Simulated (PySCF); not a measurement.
All of these have the formula C2H10O3Si2. The calculation used PySCF, TDDFT PBE0/def2-SVPD, vertical, gas phase, core orbitals frozen in the response. Geometries: GFN2-xTB; one conformer of each isolated species. Triplets are in the Tamm–Dancoff approximation.

A. `CO[SiH2]OCO[SiH3]`
B. `CO[SiH2]O[SiH2]OC`
C. `CO[SiH](OC)O[SiH3]`

Lowest singlet levels (six at most, fewer where fewer were computed) with oscillator strengths:

1. 7.28 eV (f 0.026); 7.44 eV (f 0.005); 7.73 eV (f 0.008); 7.78 eV (f 0.001); 7.83 eV (f 0.009); 8.05 eV (f 0.011); T1 7.01 eV
2. 6.78 eV (f 0.007); 6.89 eV (f 0.001); 7.42 eV (f 0.001); 7.47 eV (f 0.010); 7.67 eV (f 0.027); 7.77 eV (f 0.016); T1 6.53 eV
3. 7.26 eV (f 0.001); 7.45 eV (f 0.004); 7.53 eV (f 0.004); 7.78 eV (f 0.001); 8.05 eV (f 0.004); 8.17 eV (f 0.017); T1 7.00 eV

Task: Which spectrum belongs to which structure?

Result: 1 = B, 2 = A, 3 = C.
- A: S1 at 6.78 eV, HOMO→LUMO (88%); Löwdin shares by element: HOMO oxygen 50% or more, carbon 13% or more, silicon 9% or more (atoms not listed hold the other 28%); LUMO silicon 31%, hydrogen 18% or more (atoms not listed hold the other 51%); HOMO -8.11 and LUMO -0.06 eV.
- B: S1 at 7.28 eV, HOMO→LUMO (91%); Löwdin shares by element: HOMO oxygen 41%, silicon 10% or more (atoms not listed hold the other 49%); LUMO silicon 37%, carbon 16% (atoms not listed hold the other 47%); HOMO -8.21 and LUMO 0.27 eV; point group C2.
- C: S1 at 7.26 eV, HOMO→LUMO (81%); Löwdin shares by element: HOMO oxygen 64%, carbon 8% or more (atoms not listed hold the other 28%); LUMO silicon 41%, hydrogen 19% or more (atoms not listed hold the other 40%); HOMO -8.37 and LUMO 0.03 eV.
B and C have S1 within 0.03 eV of each other; their strongest listed levels stand at 7.28 eV (f 0.026) and 8.17 eV (f 0.017).

Without π bonds the low states may be Rydberg-like; a valence basis with one diffuse set may place them up to an eV too high.

Cost: 3 timed runs behind this (TDDFT PBE0/def2-SVPD; inputs of 17 atoms) took 39 to 64 s of wall time each, on one thread of Arm Neoverse V1 or Intel Xeon Platinum 8259CL. The hosts were shared with other jobs, which can slow a run.
